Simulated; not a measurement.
Mo3+, configuration [Ar] 3d10 4s2 4p5 4d4 (not the ground configuration). Method: scalar-relativistic Kohn-Sham, BLYP, spin-polarised, spherical densities, finite nucleus; open shells are filled with parallel spins first (spin-orbit coupling, left out, can overturn this in heavy ions); Fermi nuclear charge, rms radius 4.4091 fm; computed with a radial shooting solver on a logarithmic mesh with Libxc functionals.

Normalised radial functions P(r) = r R(r), r in bohr:

```
   r/bohr * 3d up, o 4s down, + 4p up (the largest magnitude, 1.56, reaches the edge; | marks zero, & curves that meet)
 0.004593                             & o
 0.005981                             &  o
 0.007851                             &  o
  0.01022                             *+  o
  0.01342                             *+  o
  0.01747                             *+  o
  0.02293                             * + o
  0.02986                             |* &
   0.0392                             |&  +
  0.05104                            o| *  +
    0.067                         o   |   * +
  0.08724                       o     |     &
   0.1145                      o      |   +     *
   0.1491                         o   |+             *
   0.1957                         +   | o                  *
   0.2548                     +       |       o                 *
   0.3345                    +        |         o                *
   0.4391                        +    |     o                 *
   0.5717                        o    |  +              *
   0.7504              o              |          * +
   0.9771          o                  |    *            +
    1.283             o               | *             +
     1.67                    o        *          +
    2.192                          o  *    +
    2.854                            o* +
    3.747                             &
    4.879                             &
```

3d up: eigenvalue -256.52 eV, 0 radial nodes, <r> = 0.415 bohr, 90 % of the charge inside 0.664 bohr. 4s down: eigenvalue -95.431 eV, 3 radial nodes at r = 0.0445, 0.179, 0.512 bohr, <r> = 1.09 bohr, 90 % of the charge inside 1.58 bohr. 4p up: eigenvalue -72.922 eV, 2 radial nodes at r = 0.160, 0.523 bohr, <r> = 1.20 bohr, 90 % of the charge inside 1.77 bohr.

The calculation behind this took 0.28 s of wall time on one thread (processor not recorded).
